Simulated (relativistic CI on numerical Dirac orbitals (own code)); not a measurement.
# Inner-shell lines of Rg⁸⁰⁺

Calculated at this level of theory: Dirac-Coulomb-Breit CI, orbitals from a KLI potential per configuration, model QED, valence Slater integrals scaled by 0.9 (own radial code, finite nucleus).

CI space (outside the closed core [Ne] 3s2 3d10): 3p6 4s2 4p, 3p5 4s2 4p 4d, 3p5 4s2 4p 5s, 3p5 4s2 4p 5d, 3p6 4s 4p2, 3p5 4s 4p2 5s. Levels of other configurations are missing.

The table holds the strongest lines. The upper levels have an inner-shell vacancy. Auger decay, open to those above the ionisation limit, is not computed, and radiative decays to configurations outside the model are missing too. Absolute energies can be off by a few tenths of a per cent, and at this charge the scaling can make term splittings too narrow, so close lines can change order. LS names give the leading component, which can be well under half, for lower levels too. Brackets number the levels in order of energy.

| λ (Å) | Upper | Lower | A (s⁻¹) | gA (s⁻¹) |
| --- | --- | --- | --- | --- |
| 1.90323 | 3p5 4s2 4p 4d 2D_5/2 [40] | 3p6 4s2 4p 2P°_3/2 [3] | 3.24e+14 | 1.94e+15 |
| 1.90114 | 3p5 4s2 4p 4d 2P_1/2 [20] | 3p6 4s2 4p 2P°_1/2 [1] | 8.17e+14 | 1.63e+15 |
| 1.90099 | 3p5 4s2 4p 4d 2P_3/2 [42] | 3p6 4s2 4p 2P°_3/2 [3] | 2.66e+14 | 1.06e+15 |
| 1.90042 | 3p5 4s2 4p 4d 2D_3/2 [22] | 3p6 4s2 4p 2P°_1/2 [1] | 7.90e+14 | 3.16e+15 |
| 1.89989 | 3p5 4s2 4p 4d 2D_5/2 [44] | 3p6 4s2 4p 2P°_3/2 [3] | 4.48e+14 | 2.69e+15 |
| 1.89977 | 3p5 4s2 4p 4d 2P_1/2 [45] | 3p6 4s2 4p 2P°_3/2 [3] | 5.06e+14 | 1.01e+15 |
| 1.8963 | 3p5 4s2 4p 4d 2P_3/2 [47] | 3p6 4s2 4p 2P°_3/2 [3] | 5.33e+14 | 2.13e+15 |
| 1.89476 | 3p5 4s2 4p 4d 2S_1/2 [49] | 3p6 4s2 4p 2P°_3/2 [3] | 3.16e+14 | 6.32e+14 |
| 1.53259 | 3p5 4s 4p2 5s 4D°_7/2 [99] | 3p6 4s 4p2 2D_5/2 [5] | 6.86e+13 | 5.49e+14 |
| 1.40213 | 3p5 4s2 4p 5d 2D_3/2 [69] | 3p6 4s2 4p 2P°_1/2 [1] | 1.74e+14 | 6.94e+14 |
| 1.40197 | 3p5 4s2 4p 5d 2P_1/2 [72] | 3p6 4s2 4p 2P°_1/2 [1] | 4.44e+14 | 8.87e+14 |
| 1.40194 | 3p5 4s2 4p 5d 2D_3/2 [73] | 3p6 4s2 4p 2P°_1/2 [1] | 2.67e+14 | 1.07e+15 |
| 1.40063 | 3p5 4s2 4p 5d 2D_5/2 [135] | 3p6 4s2 4p 2P°_3/2 [3] | 3.32e+14 | 1.99e+15 |
| 1.4006 | 3p5 4s2 4p 5d 2P_3/2 [136] | 3p6 4s2 4p 2P°_3/2 [3] | 4.16e+14 | 1.67e+15 |
| 1.40028 | 3p5 4s2 4p 5d 2S_1/2 [137] | 3p6 4s2 4p 2P°_3/2 [3] | 4.47e+14 | 8.93e+14 |
| 1.38779 | 3p5 4s2 4p 4d 2D_3/2 [77] | 3p6 4s2 4p 2P°_1/2 [1] | 2.29e+14 | 9.16e+14 |
| 1.38523 | 3p5 4s2 4p 4d 4D_3/2 [148] | 3p6 4s2 4p 2P°_3/2 [3] | 1.53e+14 | 6.11e+14 |
| 1.38508 | 3p5 4s2 4p 4d 2P_1/2 [78] | 3p6 4s2 4p 2P°_1/2 [1] | 2.45e+14 | 4.90e+14 |
| 1.385 | 3p5 4s2 4p 4d 2D_5/2 [149] | 3p6 4s2 4p 2P°_3/2 [3] | 2.38e+14 | 1.43e+15 |
| 1.09123 | 3p5 4s2 4p 5d 2D_5/2 [216] | 3p6 4s2 4p 2P°_3/2 [3] | 1.70e+14 | 1.02e+15 |

The calculation behind this took 0.33 s (wall time) on one thread (processor not recorded).
